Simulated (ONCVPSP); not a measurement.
**Plane-wave convergence, ONCV potential for K (Z = 19)**

* Element: K (Z = 19)
* Generator: ONCVPSP 4.0.1
* Type: optimised norm-conserving Vanderbilt (ONCV)
* Functional: PBE
* Relativity: scalar-relativistic
* Frozen core: [Ne]
* Valence charge: 9
* Reference configuration: 3s2 3p6 4s1
* Partial waves: 3s+4s: rc 2.40 bohr, ncon 3, nbas 8, qcut 6.2 1/bohr, 2 projectors; 3p: rc 1.70 bohr, ncon 4, nbas 8, qcut 7.7 1/bohr, 2 projectors, debl 1.2 Ha; d scattering state at 0.21 Ha: rc 2.55 bohr, ncon 5, nbas 10, qcut 3.7 1/bohr, 2 projectors, debl 2.2 Ha
* Local potential: polynomial inside 1.15 bohr (lpopt 5, dvloc0 4 Ha)
* Core correction: none

**Question.** For each optimised wave give the share of its norm inside rc, the residual kinetic energy above qcut (Ha) and the cutoffs (Ha) for errors of 10, 1, 0.1 and 0.01 mHa per electron.

**Answer.**

```json
{"wave": "3s", "norm inside rc": "0.974", "residual KE": "5.3e-09", "10 mHa": "3.3", "1 mHa": "6.5", "0.1 mHa": "11.0", "0.01 mHa": "13.5"}
{"wave": "4s", "norm inside rc": "0.050", "residual KE": "9.6e-10", "10 mHa": "2.1", "1 mHa": "3.6", "0.1 mHa": "9.4", "0.01 mHa": "12.7"}
{"wave": "3p", "norm inside rc": "0.723", "residual KE": "1.6e-07", "10 mHa": "8.6", "1 mHa": "11.6", "0.1 mHa": "14.1", "0.01 mHa": "20.9"}
{"wave": "p projector 2", "norm inside rc": "0.129", "residual KE": "3.3e-07", "10 mHa": "8.1", "1 mHa": "11.1", "0.1 mHa": "13.8", "0.01 mHa": "22.3"}
{"wave": "d projector 1", "norm inside rc": "0.310", "residual KE": "1.3e-02", "10 mHa": "7.4", "1 mHa": "45.9", "0.1 mHa": "57.1", "0.01 mHa": "63.2"}
{"wave": "d projector 2", "norm inside rc": "0.217", "residual KE": "2.9e-01", "10 mHa": "30.1", "1 mHa": "67.3", "0.1 mHa": "74.3", "0.01 mHa": "83.6"}
```

The occupied waves need 12 Ha and 14 Ha for 1 and 0.1 mHa. The cutoffs count occupied waves only; projector 2 of the d channel, the hardest unoccupied one, needs 67 Ha at the loose tolerance.

Run time: the ONCVPSP run behind this took 4.8 s (wall time) on one thread (processor not recorded).
